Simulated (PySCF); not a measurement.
PySCF input (M06-L/def2-TZVPD):

```python
from pyscf import gto, scf, dft

mol = gto.M(
    atom='''
    B    -0.00000000   -0.00000000   -0.57607965
    O    -0.00000000   -0.00000000   -1.85962095
    Cl    0.00000000    0.00000000    1.04455093
    ''',
    basis='def2-tzvpd',
    charge=1,
    spin=1,
    symmetry='C2v',
    verbose=4,
)

mf = dft.UKS(mol, xc='m06l').density_fit(auxbasis='def2-universal-jkfit')
mf.grids.level = 4
mf.conv_tol = 1e-9
mf.max_cycle = 100
mf.max_memory = 1500
mf.kernel()
if not mf.converged:
    mf = mf.newton()
    mf.kernel(mf.make_rdm1())
mf.analyze()
```

Output:

```
PySCF version 2.14.0

[INPUT] verbose = 4
[INPUT] num. atoms = 3
[INPUT] num. electrons = 29
[INPUT] charge = 1
[INPUT] spin (= nelec alpha-beta = 2S) = 1
[INPUT] symmetry C2v subgroup None
[INPUT] Mole.unit = angstrom
[INPUT] Symbol           X                Y                Z      unit          X                Y                Z       unit  Magmom
[INPUT]  1 B      0.000000000000   0.000000000000  -0.576079650000 AA    0.000000000000   0.000000000000  -1.088632764435 Bohr   0.0
[INPUT]  2 O      0.000000000000   0.000000000000  -1.859620950000 AA    0.000000000000   0.000000000000  -3.514174291003 Bohr   0.0
[INPUT]  3 Cl     0.000000000000   0.000000000000   1.044550930000 AA    0.000000000000   0.000000000000   1.973915180860 Bohr   0.0

nuclear repulsion = 69.026767344918
point group symmetry = Coov, use subgroup C2v
symmetry origin: [ 0.00000000e+00  0.00000000e+00 -2.51963499e-09]
symmetry axis x: [1. 0. 0.]
symmetry axis y: [0. 1. 0.]
symmetry axis z: [0. 0. 1.]
num. orbitals of irrep A1 = 55
num. orbitals of irrep A2 = 12
num. orbitals of irrep B1 = 28
num. orbitals of irrep B2 = 28
number of shells = 43
number of NR pGTOs = 179
number of NR cGTOs = 123
basis = def2-tzvpd
ecp = {}

******** <class 'pyscf.df.df_jk.DFSymAdaptedUKS'> ********
method = DFSymAdaptedUKS
initial guess = minao
damping factor = 0
level_shift factor = 0
DIIS = <class 'pyscf.scf.diis.CDIIS'>
diis_start_cycle = 1
diis_space = 8
diis_damp = 0
SCF conv_tol = 1e-09
SCF conv_tol_grad = None
SCF max_cycles = 100
direct_scf = False
number electrons alpha = 15  beta = 14
XC library pyscf.dft.libxc version 7.1.2
    S. Lehtola, C. Steigemann, M. J. T. Oliveira, and M. A. L. Marques,  SoftwareX 7, 1–5 (2018)
XC functionals = m06l
    Y. Zhao and D. G. Truhlar,  J. Chem. Phys. 125, 194101 (2006)
    Y. Zhao and D. G. Truhlar,  J. Chem. Phys. 125, 194101 (2006)
    Y. Zhao and D. G. Truhlar,  Theor. Chem. Acc. 120, 215 (2008)
radial grids:
    Treutler-Ahlrichs [JCP 102, 346 (1995); DOI:10.1063/1.469408] (M4) radial grids

becke partition: Becke, JCP 88, 2547 (1988); DOI:10.1063/1.454033
pruning grids: <function nwchem_prune>
grids dens level: 4
symmetrized grids: C2v
atomic radii adjust function: <function treutler_atomic_radii_adjust>
small_rho_cutoff = 0
Freeze 0 electrons in irreps []
[...]
beta  HOMO (B1) = -0.608185588820907  LUMO (B2) = -0.567580771350535
  HOMO = -0.608185588821  LUMO = -0.567580771351  gap/eV = 1.10491
Extra cycle  E= -559.945353387635  delta_E= 9.78e-11  |g|= 1.48e-05  |ddm|= 1.75e-05
converged SCF energy = -559.945353387635  <S^2> = 0.75928229  2S+1 = 2.0092609
**** SCF Summaries ****
Total Energy =                        -559.945353387634782
Nuclear Repulsion Energy =              69.026767344918042
One-electron Energy =                 -899.518013906218584
Two-electron Energy =                  270.545893173665718
Two-electron Coulomb Energy =          311.134415478786138
DFT Exchange-Correlation Energy =      -40.588522305120421
HOMO-LUMO gap [eV] =                     1.104913362457942
Wave-function symmetry = B2
alpha occupancy for each irrep:     A1   A2   B1   B2
                                     9    0    3    3
beta  occupancy for each irrep:     A1   A2   B1   B2
                                     9    0    3    2
**** MO energy ****
alpha MO #1 (A1 #1), energy= -101.533796148269 occ= 1
alpha MO #2 (A1 #2), energy= -19.3636851642398 occ= 1
alpha MO #3 (A1 #3), energy= -9.76140183955045 occ= 1
alpha MO #4 (A1 #4), energy= -7.46750511822651 occ= 1
alpha MO #5 (B2 #1), energy= -7.46534465286921 occ= 1
alpha MO #6 (B1 #1), energy= -7.4599910347478 occ= 1
alpha MO #7 (A1 #5), energy= -7.06235615120549 occ= 1
alpha MO #8 (A1 #6), energy= -1.33878922002575 occ= 1
alpha MO #9 (A1 #7), energy= -1.155151326404 occ= 1
alpha MO #10 (A1 #8), energy= -0.769464769978814 occ= 1
alpha MO #11 (A1 #9), energy= -0.729772537823895 occ= 1
alpha MO #12 (B2 #2), energy= -0.720326757692213 occ= 1
alpha MO #13 (B1 #2), energy= -0.679285768750828 occ= 1
alpha MO #14 (B2 #3), energy= -0.646920098067795 occ= 1
alpha MO #15 (B1 #3), energy= -0.62523555489944 occ= 1
alpha MO #16 (B2 #4), energy= -0.320099168801145 occ= 0
alpha MO #17 (B1 #4), energy= -0.307127269785402 occ= 0
alpha MO #18 (A1 #10), energy= -0.262822225362115 occ= 0
alpha MO #19 (A1 #11), energy= -0.157201905564812 occ= 0
alpha MO #20 (A1 #12), energy= -0.117860865173719 occ= 0
alpha MO #21 (B2 #5), energy= -0.111176397746073 occ= 0
alpha MO #22 (B1 #5), energy= -0.10816938054764 occ= 0
alpha MO #23 (A2 #1), energy= -0.0873930699068889 occ= 0
alpha MO #24 (A1 #13), energy= -0.0873402735611417 occ= 0
alpha MO #25 (A1 #14), energy= -0.081071778190765 occ= 0
alpha MO #26 (B2 #6), energy= -0.0608653456474624 occ= 0
alpha MO #27 (B1 #6), energy= -0.054547624857463 occ= 0
alpha MO #28 (A1 #15), energy= -0.0259846176430815 occ= 0
alpha MO #29 (A1 #16), energy= 0.0170650552204553 occ= 0
alpha MO #30 (A2 #2), energy= 0.0172886591389025 occ= 0
alpha MO #31 (A1 #17), energy= 0.0249596040284515 occ= 0
alpha MO #32 (B2 #7), energy= 0.0399714186565307 occ= 0
alpha MO #33 (B1 #7), energy= 0.0459922535312298 occ= 0
alpha MO #34 (B2 #8), energy= 0.0462823910324403 occ= 0
alpha MO #35 (B1 #8), energy= 0.0508767792940117 occ= 0
alpha MO #36 (A1 #18), energy= 0.053383736978913 occ= 0
alpha MO #37 (B2 #9), energy= 0.0989808651021846 occ= 0
alpha MO #38 (A1 #19), energy= 0.103015922079128 occ= 0
alpha MO #39 (B1 #9), energy= 0.104023774657271 occ= 0
alpha MO #40 (A1 #20), energy= 0.139285901115873 occ= 0
alpha MO #41 (A2 #3), energy= 0.201218495858355 occ= 0
alpha MO #42 (A1 #21), energy= 0.201419850282889 occ= 0
alpha MO #43 (A1 #22), energy= 0.20460208952651 occ= 0
alpha MO #44 (B2 #10), energy= 0.258862967103155 occ= 0
alpha MO #45 (A1 #23), energy= 0.262121478612869 occ= 0
alpha MO #46 (B1 #10), energy= 0.265498836479047 occ= 0
alpha MO #47 (B2 #11), energy= 0.328118637312878 occ= 0
alpha MO #48 (A1 #24), energy= 0.333621597154104 occ= 0
alpha MO #49 (A2 #4), energy= 0.335437546569646 occ= 0
alpha MO #50 (A1 #25), energy= 0.335675348100681 occ= 0
alpha MO #51 (B1 #11), energy= 0.33604477335577 occ= 0
alpha MO #52 (A1 #26), energy= 0.364481873496731 occ= 0
alpha MO #53 (A2 #5), energy= 0.364676060139704 occ= 0
alpha MO #54 (B2 #12), energy= 0.425755697774521 occ= 0
alpha MO #55 (B1 #12), energy= 0.429477988281889 occ= 0
alpha MO #56 (A1 #27), energy= 0.452383521566546 occ= 0
alpha MO #57 (B2 #13), energy= 0.50949472677835 occ= 0
alpha MO #58 (B1 #13), energy= 0.518742768452791 occ= 0
alpha MO #59 (A1 #28), energy= 0.548575071343109 occ= 0
alpha MO #60 (A1 #29), energy= 0.629013288944599 occ= 0
alpha MO #61 (A1 #30), energy= 0.65924982813773 occ= 0
alpha MO #62 (B2 #14), energy= 0.71216679122745 occ= 0
alpha MO #63 (B1 #14), energy= 0.719967091192256 occ= 0
alpha MO #64 (A1 #31), energy= 0.839106832413663 occ= 0
alpha MO #65 (B2 #15), energy= 0.839181581928033 occ= 0
alpha MO #66 (B1 #15), energy= 0.848877828867792 occ= 0
alpha MO #67 (A1 #32), energy= 0.933871245601857 occ= 0
alpha MO #68 (A1 #33), energy= 1.09678363970301 occ= 0
alpha MO #69 (A2 #6), energy= 1.25879517879503 occ= 0
alpha MO #70 (A1 #34), energy= 1.25968328499334 occ= 0
alpha MO #71 (A1 #35), energy= 1.32381282187164 occ= 0
alpha MO #72 (B2 #16), energy= 1.41606997895731 occ= 0
alpha MO #73 (B1 #16), energy= 1.41607768840543 occ= 0
alpha MO #74 (B2 #17), energy= 1.46836258477061 occ= 0
alpha MO #75 (B1 #17), energy= 1.47937407336505 occ= 0
alpha MO #76 (A2 #7), energy= 1.52946802066089 occ= 0
alpha MO #77 (A1 #36), energy= 1.529829353046 occ= 0
alpha MO #78 (B2 #18), energy= 1.58753521781774 occ= 0
alpha MO #79 (B1 #18), energy= 1.61219298848585 occ= 0
alpha MO #80 (A1 #37), energy= 1.65303163408543 occ= 0
alpha MO #81 (A2 #8), energy= 1.65331972700266 occ= 0
alpha MO #82 (A1 #38), energy= 1.68496317026653 occ= 0
alpha MO #83 (A2 #9), energy= 1.68575021556303 occ= 0
alpha MO #84 (A1 #39), energy= 1.69026810423643 occ= 0
alpha MO #85 (B2 #19), energy= 1.81357703206721 occ= 0
alpha MO #86 (B1 #19), energy= 1.81362052504707 occ= 0
alpha MO #87 (B2 #20), energy= 1.8191360502593 occ= 0
alpha MO #88 (B1 #20), energy= 1.83108201760448 occ= 0
alpha MO #89 (A1 #40), energy= 1.96568295604754 occ= 0
alpha MO #90 (B2 #21), energy= 2.21782756802889 occ= 0
alpha MO #91 (A1 #41), energy= 2.22084646249913 occ= 0
alpha MO #92 (A2 #10), energy= 2.22636168231857 occ= 0
alpha MO #93 (B1 #21), energy= 2.23247500945973 occ= 0
alpha MO #94 (A1 #42), energy= 2.24001712311255 occ= 0
alpha MO #95 (B2 #22), energy= 2.28773345618798 occ= 0
alpha MO #96 (A1 #43), energy= 2.29179692454236 occ= 0
alpha MO #97 (B1 #22), energy= 2.31986687117314 occ= 0
alpha MO #98 (A1 #44), energy= 2.61969864200947 occ= 0
alpha MO #99 (B2 #23), energy= 2.74619285672219 occ= 0
alpha MO #100 (B1 #23), energy= 2.78131820571488 occ= 0
alpha MO #101 (B2 #24), energy= 3.13958072586725 occ= 0
alpha MO #102 (B1 #24), energy= 3.16419197333902 occ= 0
[...]
```
